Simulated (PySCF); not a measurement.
These are PBE-D3(BJ)/def2-TZVP // r2SCAN-D4/def2-TZVP (PySCF) values and carry that method's errors. Isolated molecules, 0 K electronic values unless said otherwise. One relaxed conformer stands for a flexible species; it need not be the lowest. Delta-SCF ions had no search for a lower state. Excitations are Tamm–Dancoff values on a coarser integration grid. The basis has no diffuse functions, so Rydberg states are missing or too high.

Reference species (SMILES): `CC(C)S` (C–C–S–H torsion 63°) (neutral, multiplicity 1).

* **S1 excitation (TDA)**: 5.20 eV
* **vertical ionisation energy (Delta-SCF)**: 8.92 eV
* **T1 excitation (TDA)**: 4.74 eV

Changed species: `CCCS` (C–C–C–S torsion -177°, C–C–S–H torsion -62°).

### Question
What does the change do to the S1 excitation (TDA), vertical ionisation energy (Delta-SCF) and T1 excitation (TDA)?

### Answer
the S1 excitation (TDA) is nearly the same; the vertical ionisation energy (Delta-SCF) hardly moves; the T1 excitation (TDA) rises by 0.03 eV, to 4.77 eV.
